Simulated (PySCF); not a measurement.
Structure problem from calculated spectra and properties.

Formula: C5H10O2Si.

- Polarisability: 91.0 au [B3LYP/def2-SVPD]
- Rotational structure: rotational constants A, B, C: 2.279, 1.360, 1.099 GHz [GFN2-xTB]
- 13C NMR: chemical shifts (computed TMS as zero) by class: 149.0 (1 C), 114.4 (1 C), 57.9 (1 C), 29.1 (1 C), 20.4 (1 C) ppm [GIAO PBE0/pcSseg-1]
- UV, first state: lowest singlet excitation: 5.41 eV (229 nm, f = 0.001) [TDDFT B3LYP/def2-SVPD]
- NMR, other nuclei: isotropic shieldings of nuclei other than C and H, by class: 283 (1 O), 285 (1 O), 364 (1 Si) ppm [GIAO PBE0/pcSseg-1]
- 1H NMR: chemical shifts (computed TMS as zero) by class: 5.87 (1 H), 5.01 (1 H), 4.87 (1 H), 3.26 (1 H), 2.41 (1 H), 2.01 (1 H), 1.96 (1 H), 1.87 (1 H), 1.71 (1 H), 1.12 (1 H) ppm [GIAO PBE0/pcSseg-1]

Gas-phase values; electronic properties from PySCF, density fitting. Levels stand in brackets. One conformer (not necessarily the lowest) at the GFN2-xTB geometry, without solvent, vibrations or thermal averaging. NMR values are class means; diastereotopic atoms form classes of their own.

Question: Give a SMILES that accounts for the data.

Answer: Numbering: `[CH2:1]=[CH:2][C@@H:3]1[CH2:4][CH2:5][Si:6]1([OH:7])[OH:8]`. Its formula, C5H10O2Si, gives 2 degrees of unsaturation: 1 ring and 1 π bond in the structure found. 5 carbons fall into 5 classes; from least to most shielded: alkene CH carbon [C2] (149.0 ppm), terminal =CH2 carbon [C1] (114.4 ppm), ring sp3 carbon bound to silicon [C3] (57.9 ppm), ring sp3 carbon bound to silicon [C5] (29.1 ppm), four-membered-ring carbon [C4] (20.4 ppm). Hydrogen classes from least to most shielded: 1 H on an alkene CH carbon, C2 (5.87 ppm), 1 H on a terminal =CH2 carbon, C1 (5.01 ppm), 1 H on a terminal =CH2 carbon, C1 (4.87 ppm), 1 H on an sp3 carbon bound to silicon, C3 (3.26 ppm), 1 H on a silanol oxygen, O8 (2.41 ppm), 1 H on a four-membered-ring carbon, C4 (2.01 ppm), 1 H on an sp3 carbon bound to silicon, C5 (1.96 ppm), 1 H on a silanol oxygen, O7 (1.87 ppm), 1 H on an sp3 carbon bound to silicon, C5 (1.71 ppm), 1 H on a four-membered-ring carbon, C4 (1.12 ppm). The other shieldings belong to: 283 ppm, silanol oxygen [O7]; 285 ppm, silanol oxygen [O8]; 364 ppm, oxygen-bound silicon [Si6]. The optimised geometry has point group C1 and is an asymmetric top. Structure: `C=C[C@@H]1CC[Si]1(O)O`. Computed isomers that give other values at the same levels: `C[SiH](C)CC(=O)C=O` (smallest rotational constant: 0.903 GHz; this holds for the one conformer computed); `C=C1O[SiH2]CC[C@H]1O` (13C chemical shifts (computed TMS as zero) by class: 168.1 (1 C), 91.7 (1 C), 74.3 (1 C), 30.6 (1 C), 6.1 (1 C) ppm); `C=C[C@]1(O)C[Si@@H](O)C1` (13C chemical shifts (computed TMS as zero) by class: 157.4 (1 C), 112.7 (1 C), 76.8 (1 C), 40.9 (2 C) ppm). The assignments are read from this structure; whether some other isomer fits the data as well wasn't checked. The mirror image fits equally.

Shape of the structure used: `[CH2:1]=[CH:2][C@@H:3]1[CH2:4][CH2:5][Si:6]1([OH:7])[OH:8]`: C1–C2–C3–C4 -147°, H–O7–Si6–C5 -50°, H–O8–Si6–C5 -147°.

Timing: 5 timed runs behind this (inputs of 18 atoms) took 53 s to 2 min of wall time each (median 77 s), on one thread of various Arm Neoverse and Intel Xeon processors. For example: PBE0/pcSseg-1 NMR shielding (3 runs), 53 s to 2 min each; TDDFT B3LYP/def2-SVPD, 1.9 min. The times give a sense of scale, and aren't a controlled comparison. The hosts were shared with other jobs, which can slow a run.
